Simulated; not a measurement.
Values are calculated unless marked as measured or tabulated.
Correlation energies from several functionals, in hartree. Species: Lr3+ [Rn] 5f14; Al6+ [He] 2s2 2p3; Fr [Rn] 7s1; Hg+ [Xe] 4f14 5d10 6s1; Ra+ [Rn] 7s1. Code: a radial shooting solver on a logarithmic mesh with Libxc functionals. Model: non-relativistic Kohn-Sham, r2SCAN, spin-polarised, spherical densities, point nucleus; meta-GGA in the generalised Kohn-Sham scheme. Every spin shell is full or empty, so the densities are truly spherical. Functionals are evaluated on that one density, not self-consistently.

functional,Lr3+,Al6+,Fr,Hg+,Ra+
PW92,-10.981,-0.56695,-9.0772,-8.2795,-9.1466
VWN5,-11.024,-0.57009,-9.1130,-8.3135,-9.1828
Chachiyo,-10.872,-0.54880,-8.9806,-8.1889,-9.0502
PBEsol,-7.3640,-0.25407,-6.0043,-5.4586,-6.0450
P86,-7.4036,-0.24598,-6.0379,-5.4779,-6.0792
PW91,-7.0831,-0.24116,-5.7571,-5.2340,-5.7979
SCAN,-6.6754,-0.21182,-5.3937,-4.9069,-5.4345
r2SCAN,-6.6763,-0.21353,-5.4138,-4.9204,-5.4548
B95,-8.2990,-0.26283,-6.6735,-6.0464,-6.7353

Cost: 5 timed runs behind this needed 0.15 to 0.48 s of wall time each (median 0.46 s), on one thread (processor not recorded).
